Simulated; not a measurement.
**Energy profile**

The step: CH₉NSi₂ ([CH3][SiH]([NH2])[SiH3]) → CH₆Si₂ ([CH2][SiH][SiH3]) + NH₃ (still joined by a long Si–N bond); bonds formed: N2–H4; bonds broken: C3–H4; bonds weakened to dative contacts: Si1–N2 (atoms numbered as in the saddle structure below).

Si1  (-0.483, 0.341, -0.323)
N2  (0.924, 1.270, 0.564)
C3  (-1.419, 0.320, 1.199)
H4  (0.066, 1.140, 1.376)
H5  (-0.846, 1.316, -1.391)
Si6  (0.508, -1.579, -1.225)
H7  (1.783, 0.775, 0.786)
H8  (1.140, 2.221, 0.284)
H9  (-2.347, 0.889, 1.238)
H10  (-1.506, -0.626, 1.733)
H11  (1.038, -2.425, -0.118)
H12  (-0.501, -2.368, -1.980)
H13  (1.643, -1.273, -2.143)
(Å)

Electronic energies by CCSD(T) at an estimated basis limit (MP2 extrapolated from triple and quadruple zeta, plus CCSD(T) − MP2 in triple zeta), on PBE0-D4/def2-TZVP structures; CH₉NSi₂, singlet; no counterpoise correction. Computed with an electronic-structure code (basis: def2-TZVPP and def2-QZVPP); correlated methods freeze the cores. Extrapolation: Hartree–Fock as exp(−7.88 √X), correlation as X^−2.97.

Q: Give the profile in kcal/mol, counted from the start structure. (Judge from chemistry; the value comes from the calculation.)

A: The calculation gives:
```json
{"point": "start structure", "kcal/mol": "0.00"}
{"point": "saddle", "kcal/mol": "64.56"}
{"point": "end structure", "kcal/mol": "53.26"}
{"point": "separated: CH₆Si₂ (linked as [CH2][SiH][SiH3]; Si1, C3, H5, Si6, H9, H10, H11, H12, H13; singlet) + NH₃ (N2, H4, H7, H8; singlet)", "kcal/mol": "59.83"}
```

No T1 diagnostic of these runs exceeds 0.015. The restricted Hartree–Fock reference is unstable towards an unrestricted one at one or more of these structures.

For scale, one of the runs: CCSD(T)/def2-TZVPP, 272 basis functions, launched by `dft run in.yaml --threads 4 --pin off --events-out ev --progress --plain --max-ram 9574MiB`. Time: 2.5 min of wall clock on 4 CPU threads of an Arm Neoverse V2; the host was shared. Peak host memory: 6.8 GiB.
